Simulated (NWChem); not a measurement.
```
                 SMILES   formula  geometry optimised at
-  --------------------  --------  ---------------------
A           [OH][Be][I]     BeHOI    PBE-D3(BJ)/def2-SVP
B  [CH3][Bi]([CH3])[Cl]  C2H6BiCl          PBE0/def2-SVP
C    [OH][In]([OH])[O]C   CH5InO3    PBE-D3(BJ)/def2-SVP
D            O[Te][SeH]   H2TeSeO    PBE-D3(BJ)/def2-SVP
```

Question: Rank by dipole moment, lowest first, as NWChem gives it at PBE/def2-TZVPP; def2 core potentials past Kr. Flexible species stand in one conformer each, which need not be the lowest.

Answer: C (0.28 D), D (0.98 D), A (1.96 D), B (3.45 D)
